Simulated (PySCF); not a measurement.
PySCF input file for CBr₃, SMILES Br[C](Br)Br, multiplicity 2, PBE/def2-TZVP. Coordinates come from a ωB97X-D3(BJ)/def2-SVP optimisation.

```python
import numpy as np
from pyscf import gto, scf, dft, lo
from pyscf.data import radii
from pyscf.prop.polarizability import uks as pol

mol = gto.M(
    atom='''
    C    -0.00000000    0.00000000    0.21600771
    Br    1.59252106    0.91944246   -0.01234330
    Br   -1.59252105    0.91944246   -0.01234330
    Br   -0.00000000   -1.83888492   -0.01234330
    ''',
    basis='def2-TZVP',
    charge=0,
    spin=1,
    max_memory=1600,
    verbose=4,
)
mf = dft.UKS(mol, xc='pbe').density_fit(auxbasis='def2-universal-jkfit')
mf.grids.level = 3
mf.conv_tol = 1e-10
mf.max_cycle = 100
mf.kernel()
fine, coarse = mf.grids, dft.Grids(mol).set(level=1).build(with_non0tab=True)
for _ in range(3):  # follow internal instabilities
    mf.grids = coarse
    mo, _, stable, _ = mf.stability(return_status=True, nroots=4)
    mf.grids = fine
    if stable:
        break
    mf.kernel(mf.make_rdm1(mo, mf.mo_occ))
mf.analyze()

dm = mf.make_rdm1()
dma, dmb = (dm[0], dm[1]) if dm.ndim == 3 else (dm / 2, dm / 2)
S, Zs, sl = mol.intor('int1e_ovlp'), mol.atom_charges(), mol.aoslice_by_atom()[:, 2:]
def atom_sum(d, blocks=sl):
    return np.array([d[p0:p1].sum() for p0, p1 in blocks])
pop = {'Mulliken': (atom_sum(np.diag(dma @ S)), atom_sum(np.diag(dmb @ S)))}
for name, c in (('lowdin', lo.orth_ao(mol, 'lowdin', pre_orth_ao=None)), ('meta_lowdin', lo.orth_ao(mol, 'meta_lowdin'))):
    c = S @ c
    pop[name] = (atom_sum(np.diag(c.T @ dma @ c)), atom_sum(np.diag(c.T @ dmb @ c)))

for name, (a, b) in pop.items():
    print(name, 'charges', (Zs - a - b).round(4), 'spin', (a - b).round(4))
PS, RS = (dma + dmb) @ S, (dma - dmb) @ S
mayer = np.array([[(PS[a:b, c:d] * PS[c:d, a:b].T + RS[a:b, c:d] * RS[c:d, a:b].T).sum() for c, d in sl] for a, b in sl])
c = S @ lo.orth_ao(mol, 'lowdin', pre_orth_ao=None)
wa, wb = c.T @ dma @ c, c.T @ dmb @ c
wiberg = np.array([[2 * (wa[a:b, e:f]**2 + wb[a:b, e:f]**2).sum() for e, f in sl] for a, b in sl])
for i in range(mol.natm):
    for j in range(i):
        if max(mayer[i, j], wiberg[i, j]) > 0.1:
            print(f'bond order {mol.atom_symbol(j)}{j + 1}-{mol.atom_symbol(i)}{i + 1}: Mayer {mayer[i, j]:.3f}, Wiberg (Lowdin) {wiberg[i, j]:.3f}')
# multipoles about the centre of nuclear charge
Zn = np.array([gto.charge(mol.atom_pure_symbol(i)) for i in range(mol.natm)])
O = Zn @ mol.atom_coords() / Zn.sum()
R = mol.atom_coords() - O
with mol.with_common_orig(O):
    r, rr = mol.intor('int1e_r'), mol.intor('int1e_rr').reshape(3, 3, mol.nao, mol.nao)
dip = (Zs @ R - np.einsum('xij,ij->x', r, dma + dmb)) * 2.541746473
q2 = np.einsum('a,ax,ay->xy', Zs, R, R) - np.einsum('xyij,ij->xy', rr, dma + dmb)
quad = (1.5 * q2 - 0.5 * np.trace(q2) * np.eye(3)) * 1.3450342
print('dipole / D', dip.round(4), 'traceless quadrupole (Buckingham) / D A', quad.round(4))
# charges fitted to the electrostatic potential on shells of 1.4 to 2.0 van der Waals radii
rv = radii.VDW[Zn]
leb = dft.LebedevGrid.MakeAngularGrid(50)[:, :3]
pts = np.vstack([p for s in (1.4, 1.6, 1.8, 2.0) for i in range(mol.natm) for p in [mol.atom_coord(i) + s * rv[i] * leb]
                 for p in [p[(np.linalg.norm(p[:, None] - mol.atom_coords(), axis=2) >= s * rv - 1e-6).all(1)]]])
A = 1 / np.linalg.norm(pts[:, None] - mol.atom_coords(), axis=2)
V = A @ Zs - np.hstack([np.einsum('gij,ij->g', mol.intor('int1e_grids', grids=p), dma + dmb) for p in np.array_split(pts, 40)])
n = mol.natm
esp = np.linalg.solve(np.block([[A.T @ A, np.ones((n, 1))], [np.ones((1, n)), np.zeros((1, 1))]]), np.r_[A.T @ V, mol.charge])[:n]
print('ESP charges', esp.round(4))
p = pol.Polarizability(mf)
p.max_cycle_cphf = 60
try:
    alpha = p.polarizability()
except RuntimeError as err:
    print('polarisability failed:', err)
```

Output:

```
PySCF version 2.14.0

[INPUT] verbose = 4
[INPUT] num. atoms = 4
[INPUT] num. electrons = 111
[INPUT] charge = 0
[INPUT] spin (= nelec alpha-beta = 2S) = 1
[INPUT] symmetry False subgroup None
[INPUT] Mole.unit = angstrom
[INPUT] Symbol           X                Y                Z      unit          X                Y                Z       unit  Magmom
[INPUT]  1 C      0.000000000000   0.000000000000   0.216007710000 AA    0.000000000000   0.000000000000   0.408195412694 Bohr   0.0
[INPUT]  2 Br     1.592521060000   0.919442460000  -0.012343300000 AA    3.009428651002   1.737494436696  -0.023325456473 Bohr   0.0
[INPUT]  3 Br    -1.592521050000   0.919442460000  -0.012343300000 AA   -3.009428632105   1.737494436696  -0.023325456473 Bohr   0.0
[INPUT]  4 Br     0.000000000000  -1.838884920000  -0.012343300000 AA    0.000000000000  -3.474988873393  -0.023325456473 Bohr   0.0

nuclear repulsion = 790.494694108451
number of shells = 59
number of NR pGTOs = 355
number of NR cGTOs = 175
basis = def2-TZVP
ecp = {}


[settings echo left out]
init E= -7756.64123535067
  alpha nocc = 56  HOMO = -0.161988980369458  LUMO = -0.0925225046573885
  beta  nocc = 55  HOMO = -0.270610384264565  LUMO = -0.161988980369451

WARN: HOMO -0.161988980369458 >= LUMO -0.161988980369451

cycle= 1 E= -7759.29551269145  delta_E= -2.65  |g|= 0.461  |ddm|= 1.68
  alpha nocc = 56  HOMO = -0.188315547474861  LUMO = -0.105071216952304
  beta  nocc = 55  HOMO = -0.266036910923024  LUMO = -0.147705926847756
  HOMO = -0.188315547475  LUMO = -0.147705926848  gap/eV = 1.10504
cycle= 2 E= -7759.30019110815  delta_E= -0.00468  |g|= 0.377  |ddm|= 0.359
  alpha nocc = 56  HOMO = -0.164685355026815  LUMO = -0.0791799445197832
  beta  nocc = 55  HOMO = -0.251116469757351  LUMO = -0.119373155343872
  HOMO = -0.164685355027  LUMO = -0.119373155344  gap/eV = 1.23301
cycle= 3 E= -7759.31610912758  delta_E= -0.0159  |g|= 0.0953  |ddm|= 0.232
  alpha nocc = 56  HOMO = -0.177055664815864  LUMO = -0.0878123980212493
[...]
spin_pop of  2 Br 5dxz      0.00007
spin_pop of  2 Br 5dx2-y2    0.00000
spin_pop of  2 Br 6dxy      0.00000
spin_pop of  2 Br 6dyz      0.00000
spin_pop of  2 Br 6dz^2     0.00000
spin_pop of  2 Br 6dxz      0.00001
spin_pop of  2 Br 6dx2-y2    0.00000
spin_pop of  2 Br 4f-3     -0.00001
spin_pop of  2 Br 4f-2      0.00002
spin_pop of  2 Br 4f-1     -0.00001
spin_pop of  2 Br 4f+0     -0.00003
spin_pop of  2 Br 4f+1     -0.00002
spin_pop of  2 Br 4f+2      0.00001
spin_pop of  2 Br 4f+3     -0.00001
spin_pop of  3 Br 1s       -0.00000
spin_pop of  3 Br 2s        0.00000
spin_pop of  3 Br 3s       -0.00001
spin_pop of  3 Br 4s        0.00051
spin_pop of  3 Br 5s        0.00026
spin_pop of  3 Br 6s        0.00001
spin_pop of  3 Br 2px       0.00000
spin_pop of  3 Br 2py      -0.00000
spin_pop of  3 Br 2pz       0.00000
spin_pop of  3 Br 3px      -0.00000
spin_pop of  3 Br 3py      -0.00000
spin_pop of  3 Br 3pz       0.00002
spin_pop of  3 Br 4px       0.00012
spin_pop of  3 Br 4py      -0.01756
spin_pop of  3 Br 4pz       0.10285
spin_pop of  3 Br 5px       0.00003
spin_pop of  3 Br 5py      -0.00010
spin_pop of  3 Br 5pz       0.00116
spin_pop of  3 Br 6px      -0.00000
spin_pop of  3 Br 6py       0.00002
spin_pop of  3 Br 6pz       0.00001
spin_pop of  3 Br 3dxy      0.00000
spin_pop of  3 Br 3dyz     -0.00000
spin_pop of  3 Br 3dz^2    -0.00000
spin_pop of  3 Br 3dxz     -0.00000
spin_pop of  3 Br 3dx2-y2    0.00000
spin_pop of  3 Br 4dxy     -0.00013
spin_pop of  3 Br 4dyz      0.00405
spin_pop of  3 Br 4dz^2     0.00022
spin_pop of  3 Br 4dxz     -0.00001
spin_pop of  3 Br 4dx2-y2   -0.00016
spin_pop of  3 Br 5dxy      0.00001
spin_pop of  3 Br 5dyz      0.00009
spin_pop of  3 Br 5dz^2     0.00003
spin_pop of  3 Br 5dxz     -0.00000
spin_pop of  3 Br 5dx2-y2   -0.00001
spin_pop of  3 Br 6dxy     -0.00000
spin_pop of  3 Br 6dyz      0.00001
spin_pop of  3 Br 6dz^2     0.00000
spin_pop of  3 Br 6dxz     -0.00000
spin_pop of  3 Br 6dx2-y2    0.00000
spin_pop of  3 Br 4f-3     -0.00001
spin_pop of  3 Br 4f-2      0.00000
spin_pop of  3 Br 4f-1     -0.00002
spin_pop of  3 Br 4f+0     -0.00003
spin_pop of  3 Br 4f+1     -0.00001
spin_pop of  3 Br 4f+2      0.00002
spin_pop of  3 Br 4f+3     -0.00001
 ** Mulliken Spin Density (per atom)  **
spin density of  0 C =      0.72589
spin density of  1 Br =      0.09137
spin density of  2 Br =      0.09137
spin density of  3 Br =      0.09137
 ** Mulliken pop alpha/beta on meta-lowdin orthogonal AOs **
 ** Mulliken pop       alpha | beta **
pop of  0 C 1s        0.99993 | 0.99994
pop of  0 C 2s        0.62821 | 0.55484
pop of  0 C 3s        0.00378 | 0.00212
pop of  0 C 4s        0.00117 | 0.00117
pop of  0 C 5s        0.00008 | 0.00007
pop of  0 C 2px       0.45567 | 0.43973
pop of  0 C 2py       0.45567 | 0.43973
pop of  0 C 2pz       0.92071 | 0.30461
pop of  0 C 3px       0.00181 | 0.00180
pop of  0 C 3py       0.00181 | 0.00180
pop of  0 C 3pz       0.00481 | 0.00008
pop of  0 C 4px       0.00065 | 0.00063
pop of  0 C 4py       0.00065 | 0.00063
pop of  0 C 4pz       0.00032 | 0.00019
pop of  0 C 3dxy      0.00235 | 0.00239
pop of  0 C 3dyz      0.00157 | 0.00166
pop of  0 C 3dz^2     0.00142 | 0.00299
pop of  0 C 3dxz      0.00157 | 0.00166
pop of  0 C 3dx2-y2    0.00235 | 0.00239
pop of  0 C 4dxy      0.00001 | 0.00002
pop of  0 C 4dyz      0.00005 | 0.00005
pop of  0 C 4dz^2     0.00021 | 0.00011
pop of  0 C 4dxz      0.00005 | 0.00005
pop of  0 C 4dx2-y2    0.00001 | 0.00002
pop of  0 C 4f-3      0.00068 | 0.00063
pop of  0 C 4f-2      0.00002 | 0.00002
pop of  0 C 4f-1      0.00027 | 0.00047
pop of  0 C 4f+0      0.00050 | 0.00046
pop of  0 C 4f+1      0.00027 | 0.00047
pop of  0 C 4f+2      0.00002 | 0.00002
pop of  0 C 4f+3      0.00005 | 0.00005
pop of  1 Br 1s        0.99999 | 0.99999
pop of  1 Br 2s        0.99961 | 0.99961
pop of  1 Br 3s        0.99879 | 0.99880
pop of  1 Br 4s        0.95647 | 0.95596
pop of  1 Br 5s        0.00174 | 0.00148
pop of  1 Br 6s        0.00093 | 0.00092
pop of  1 Br 2px       0.99999 | 0.99999
pop of  1 Br 2py       0.99999 | 0.99999
pop of  1 Br 2pz       0.99999 | 0.99999
pop of  1 Br 3px       0.99981 | 0.99981
pop of  1 Br 3py       0.99985 | 0.99986
pop of  1 Br 3pz       0.99988 | 0.99986
pop of  1 Br 4px       0.66761 | 0.68075
pop of  1 Br 4py       0.87262 | 0.87692
pop of  1 Br 4pz       0.98998 | 0.88713
pop of  1 Br 5px       0.00218 | 0.00225
pop of  1 Br 5py       0.00151 | 0.00151
pop of  1 Br 5pz       0.00157 | 0.00041
pop of  1 Br 6px       0.00025 | 0.00024
pop of  1 Br 6py       0.00014 | 0.00014
pop of  1 Br 6pz       0.00009 | 0.00008
pop of  1 Br 3dxy      0.99993 | 0.99993
pop of  1 Br 3dyz      0.99994 | 0.99995
pop of  1 Br 3dz^2     0.99994 | 0.99994
pop of  1 Br 3dxz      0.99994 | 0.99994
pop of  1 Br 3dx2-y2    0.99993 | 0.99993
pop of  1 Br 4dxy      0.00188 | 0.00202
pop of  1 Br 4dyz      0.00159 | 0.00058
pop of  1 Br 4dz^2     0.00107 | 0.00086
pop of  1 Br 4dxz      0.00444 | 0.00141
pop of  1 Br 4dx2-y2    0.00135 | 0.00148
pop of  1 Br 5dxy      0.00009 | 0.00009
pop of  1 Br 5dyz      0.00005 | 0.00003
pop of  1 Br 5dz^2     0.00007 | 0.00004
pop of  1 Br 5dxz      0.00010 | 0.00004
pop of  1 Br 5dx2-y2    0.00020 | 0.00019
pop of  1 Br 6dxy      0.00002 | 0.00002
pop of  1 Br 6dyz      0.00001 | 0.00000
pop of  1 Br 6dz^2     0.00002 | 0.00001
pop of  1 Br 6dxz      0.00001 | 0.00001
pop of  1 Br 6dx2-y2    0.00001 | 0.00001
pop of  1 Br 4f-3      0.00028 | 0.00029
pop of  1 Br 4f-2      0.00012 | 0.00011
pop of  1 Br 4f-1      0.00005 | 0.00006
pop of  1 Br 4f+0      0.00008 | 0.00010
pop of  1 Br 4f+1      0.00012 | 0.00014
pop of  1 Br 4f+2      0.00006 | 0.00005
pop of  1 Br 4f+3      0.00016 | 0.00017
pop of  2 Br 1s        0.99999 | 0.99999
pop of  2 Br 2s        0.99961 | 0.99961
pop of  2 Br 3s        0.99879 | 0.99880
pop of  2 Br 4s        0.95647 | 0.95596
pop of  2 Br 5s        0.00174 | 0.00148
pop of  2 Br 6s        0.00093 | 0.00092
pop of  2 Br 2px       0.99999 | 0.99999
pop of  2 Br 2py       0.99999 | 0.99999
pop of  2 Br 2pz       0.99999 | 0.99999
pop of  2 Br 3px       0.99981 | 0.99981
pop of  2 Br 3py       0.99985 | 0.99986
pop of  2 Br 3pz       0.99988 | 0.99986
pop of  2 Br 4px       0.66761 | 0.68075
pop of  2 Br 4py       0.87262 | 0.87692
pop of  2 Br 4pz       0.98998 | 0.88713
pop of  2 Br 5px       0.00218 | 0.00225
pop of  2 Br 5py       0.00151 | 0.00151
pop of  2 Br 5pz       0.00157 | 0.00041
pop of  2 Br 6px       0.00025 | 0.00024
pop of  2 Br 6py       0.00014 | 0.00014
pop of  2 Br 6pz       0.00009 | 0.00008
pop of  2 Br 3dxy      0.99993 | 0.99993
pop of  2 Br 3dyz      0.99994 | 0.99995
pop of  2 Br 3dz^2     0.99994 | 0.99994
pop of  2 Br 3dxz      0.99994 | 0.99994
pop of  2 Br 3dx2-y2    0.99993 | 0.99993
pop of  2 Br 4dxy      0.00188 | 0.00202
pop of  2 Br 4dyz      0.00159 | 0.00058
pop of  2 Br 4dz^2     0.00107 | 0.00086
pop of  2 Br 4dxz      0.00444 | 0.00141
pop of  2 Br 4dx2-y2    0.00135 | 0.00148
pop of  2 Br 5dxy      0.00009 | 0.00009
pop of  2 Br 5dyz      0.00005 | 0.00003
pop of  2 Br 5dz^2     0.00007 | 0.00004
pop of  2 Br 5dxz      0.00010 | 0.00004
pop of  2 Br 5dx2-y2    0.00020 | 0.00019
pop of  2 Br 6dxy      0.00002 | 0.00002
pop of  2 Br 6dyz      0.00001 | 0.00000
pop of  2 Br 6dz^2     0.00002 | 0.00001
pop of  2 Br 6dxz      0.00001 | 0.00001
pop of  2 Br 6dx2-y2    0.00001 | 0.00001
pop of  2 Br 4f-3      0.00028 | 0.00029
pop of  2 Br 4f-2      0.00012 | 0.00011
pop of  2 Br 4f-1      0.00005 | 0.00006
pop of  2 Br 4f+0      0.00008 | 0.00010
pop of  2 Br 4f+1      0.00012 | 0.00014
pop of  2 Br 4f+2      0.00006 | 0.00005
pop of  2 Br 4f+3      0.00016 | 0.00017
pop of  3 Br 1s        0.99999 | 0.99999
pop of  3 Br 2s        0.99961 | 0.99961
pop of  3 Br 3s        0.99879 | 0.99880
pop of  3 Br 4s        0.95647 | 0.95596
pop of  3 Br 5s        0.00174 | 0.00148
pop of  3 Br 6s        0.00093 | 0.00092
pop of  3 Br 2px       0.99999 | 0.99999
pop of  3 Br 2py       0.99999 | 0.99999
pop of  3 Br 2pz       0.99999 | 0.99999
pop of  3 Br 3px       0.99988 | 0.99988
pop of  3 Br 3py       0.99979 | 0.99979
pop of  3 Br 3pz       0.99988 | 0.99986
pop of  3 Br 4px       0.97513 | 0.97501
pop of  3 Br 4py       0.56510 | 0.58266
pop of  3 Br 4pz       0.98998 | 0.88713
pop of  3 Br 5px       0.00117 | 0.00114
pop of  3 Br 5py       0.00252 | 0.00262
pop of  3 Br 5pz       0.00157 | 0.00041
pop of  3 Br 6px       0.00008 | 0.00008
pop of  3 Br 6py       0.00031 | 0.00029
pop of  3 Br 6pz       0.00009 | 0.00008
pop of  3 Br 3dxy      0.99993 | 0.99993
pop of  3 Br 3dyz      0.99993 | 0.99993
pop of  3 Br 3dz^2     0.99994 | 0.99994
pop of  3 Br 3dxz      0.99995 | 0.99995
pop of  3 Br 3dx2-y2    0.99993 | 0.99993
pop of  3 Br 4dxy      0.00108 | 0.00121
pop of  3 Br 4dyz      0.00586 | 0.00182
pop of  3 Br 4dz^2     0.00107 | 0.00086
pop of  3 Br 4dxz      0.00017 | 0.00017
pop of  3 Br 4dx2-y2    0.00214 | 0.00230
pop of  3 Br 5dxy      0.00025 | 0.00024
pop of  3 Br 5dyz      0.00013 | 0.00004
pop of  3 Br 5dz^2     0.00007 | 0.00004
pop of  3 Br 5dxz      0.00003 | 0.00003
pop of  3 Br 5dx2-y2    0.00003 | 0.00004
pop of  3 Br 6dxy      0.00001 | 0.00001
pop of  3 Br 6dyz      0.00001 | 0.00001
pop of  3 Br 6dz^2     0.00002 | 0.00001
pop of  3 Br 6dxz      0.00000 | 0.00000
pop of  3 Br 6dx2-y2    0.00003 | 0.00002
pop of  3 Br 4f-3      0.00028 | 0.00029
pop of  3 Br 4f-2      0.00002 | 0.00002
pop of  3 Br 4f-1      0.00016 | 0.00018
pop of  3 Br 4f+0      0.00008 | 0.00010
pop of  3 Br 4f+1      0.00001 | 0.00002
pop of  3 Br 4f+2      0.00016 | 0.00014
pop of  3 Br 4f+3      0.00016 | 0.00017
In total            56.00000 | 55.00000
 [note: PySCF takes these on meta-Lowdin orbitals]
 ** Mulliken atomic charges   ( Nelec_alpha | Nelec_beta ) **
charge of  0C =     -0.24748  (     3.48668      2.76080 )
charge of  1Br =      0.08249  (    17.50444     17.41307 )
charge of  2Br =      0.08249  (    17.50444     17.41307 )
charge of  3Br =      0.08249  (    17.50444     17.41307 )
Dipole moment(X, Y, Z, Debye): -0.00000, -0.00001, -0.16902
Mulliken charges [-0.0963  0.0321  0.0321  0.0321] spin [0.706 0.098 0.098 0.098]
lowdin charges [-1.1069  0.369   0.369   0.369 ] spin [0.5978 0.1341 0.1341 0.1341]
meta_lowdin charges [-0.2475  0.0825  0.0825  0.0825] spin [0.7259 0.0914 0.0914 0.0914]
bond order C1-Br2: Mayer 1.200, Wiberg (Lowdin) 1.869
bond order C1-Br3: Mayer 1.200, Wiberg (Lowdin) 1.869
bond order Br2-Br3: Mayer 0.083, Wiberg (Lowdin) 0.200
bond order C1-Br4: Mayer 1.200, Wiberg (Lowdin) 1.869
bond order Br2-Br4: Mayer 0.083, Wiberg (Lowdin) 0.200
bond order Br3-Br4: Mayer 0.083, Wiberg (Lowdin) 0.200
dipole / D [-0.    -0.    -0.169] traceless quadrupole (Buckingham) / D A [[ 1.4926 -0.     -0.    ]
 [-0.      1.4925  0.    ]
 [-0.      0.     -2.985 ]]
ESP charges [-0.1823  0.0598  0.0598  0.0627]
Isotropic polarizability 72.8555841866
Polarizability anisotropy 38.9115414022
```

Self-consistency was reached.
